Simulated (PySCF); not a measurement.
## Löwdin shares of the frontier orbitals

C6H6FNO2.
Geometry (GFN2-xTB, Å), atoms numbered from 1 in this order:
```
atom  x, y, z in Å
C1     2.0911    0.7531    1.5861
O2     1.6127    0.7402    0.2456
C3     0.4335    0.2299   -0.1222
C4     0.1416    0.3086   -1.4784
C5    -1.0518   -0.1889   -1.9635
F6    -1.3205   -0.1063   -3.2751
C7    -1.9627   -0.7688   -1.0966
C8    -1.6294   -0.8237    0.2342
N9    -0.4670   -0.3444    0.7368
O10   -0.2479   -0.4412    1.9816
H11    2.2022   -0.2548    1.9833
H12    3.0652    1.2360    1.5162
H13    1.4367    1.3262    2.2415
H14    0.8658    0.7642   -2.1323
H15   -2.9000   -1.1637   -1.4488
H16   -2.2771   -1.2573    0.9802
```

Method used: TDDFT PBE0/def2-SVPD, vertical, gas phase, core orbitals frozen in the response in PySCF. GFN2-xTB frequencies show an imaginary mode (34i cm⁻¹), so this geometry is no minimum at that level.

Kohn–Sham orbitals with the atoms that hold most of them (Löwdin shares over 4%, at most four atoms; ? is withheld):

```csv
orbital,ε (eV),atoms
LUMO+2,0.70,"C3 16%, C1 13%, C4 11%, C5 10%"
LUMO+1,-0.82,"C3 23%, C7 18%, C5 12%, N9 11%"
LUMO,-1.25,"C8 22%, N9 16%, C4 16%, C5 15%"
HOMO,-6.21,?
HOMO-1,-7.38,?
HOMO-2,-7.72,"C4 24%, C8 17%, O2 17%, C7 11%"
HOMO-3,-9.66,"C7 24%, C5 16%, F6 13%, C8 12%"
```

Task: Give the leading atoms of the HOMO.

Result: O10 (bonded to N) 46%; N9 (bonded to 2 C and O) 14%; C5 (bonded to 2 C and F) 8%; C3 (bonded to C, N and O) 7%. By element: oxygen 46% or more, carbon 16% or more, nitrogen 14%.

Task: Which atoms hold the HOMO-1, and with what shares?

Result: O10 (bonded to N) 73%; N9 (bonded to 2 C and O) 10%.

Task: How does S1 compare with the orbital gap of 4.96 eV?

Result: S1 is at 4.07 eV (f = 0.051), 0.89 eV below the gap, made of HOMO→LUMO (67%), HOMO→LUMO+1 (24%). 

Task: One configuration dominates each of S2, S4 and S6. Which, and how do the shares of the two leading atoms of either orbital change from the occupied to the empty one?

Result: 
- S2 (4.50 eV, f 0.0001), HOMO-1→LUMO (91%): O10 73% → at most 15%, N9 10% → 16%, C8 at most 4% → 22%
- S4 (5.16 eV, f 0.0000), HOMO-1→LUMO+1 (92%): O10 73% → at most 12%, N9 10% → 11%, C3 at most 4% → 23%, C7 at most 4% → 18%
- S6 (5.83 eV, f 0.181), HOMO-2→LUMO (88%): C4 24% → 16%, C8 17% → 22%, N9 at most 12% → 16%

Löwdin shares depend on the basis, the more so with diffuse functions.

Time: 60 s of wall time (with the writing of density and orbital grids); peak memory 1.0 GiB. Hardware: one thread of an Intel Xeon Platinum 8488C (shared host).

One conformer stands for the species.
